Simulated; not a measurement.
`C[CH]([SiH3])[GeH3]` → `CC[SiH3]` + `[GeH2]`  (germylene formation by 1,1-elimination)

Computed with an electronic-structure code on PBE0-D4/def2-TZVP structures; ΔE is electronic, products minus reactants. CCSD(T)/CBS adds triple-zeta CCSD(T) − MP2 to the extrapolated MP2 energy (def2 sets, frozen cores). DFT in def2-TZVPP. B3LYP here is the variant with VWN-RPA as its local correlation; programs differ in this. For Ge outer-core shells are correlated without core-valence functions, which leaves a few kJ/mol of doubt a bond. Scalar relativity is left out up to krypton.

Task: Is it downhill or uphill in electronic energy at CCSD(T)/CBS, and by how much? (Best estimate.)

Result: the program gave: Uphill: ΔE = +38.6 kcal/mol.

Task: What do these levels give: r2SCAN-D4, PBE0-D4, B2PLYP, PBE, r2SCAN, PBE0, B3LYP, HF/def2-TZVPP, MP2/def2-TZVPP, MP2/def2-QZVPP, HF/CBS(def2), MP2/CBS(def2)? (Best estimate.)

Result: the program gave: r2SCAN-D4 40.0, PBE0-D4 38.7, B2PLYP 34.2, PBE 33.8, r2SCAN 39.3, PBE0 36.3, B3LYP 28.5, HF/def2-TZVPP 28.1, MP2/def2-TZVPP 43.8, MP2/def2-QZVPP 43.3, HF/CBS(def2) 27.7, MP2/CBS(def2) 43.2 kcal/mol.

Largest T1 diagnostic among the species: 0.012.

From PBE to PBE0 (25 % exact exchange), in def2-TZVPP and without D4, ΔE moves by +2.5 kcal/mol. The D4 term adds +4.4 kcal/mol with B3LYP and +2.4 kcal/mol with PBE0; it sums over pairs of atoms, weighted by their polarisabilities, and B3LYP, whose exchange is more repulsive, gets the larger term.

Wall-clock times of runs on species here (3 to 14 atoms): PBE0-D4/def2-TZVPP single point (3 runs), 0.55 to 4.9 s each on 2 threads, plus one NVIDIA H100 GPU for one of the runs; PBE0-D4/def2-TZVP vibrational analysis (2 runs), 3 s to 1.7 min each on 2 threads. The processor was AMD EPYC 7R13 (where recorded). Some hosts and some GPUs were shared with other jobs. The program was a development build.
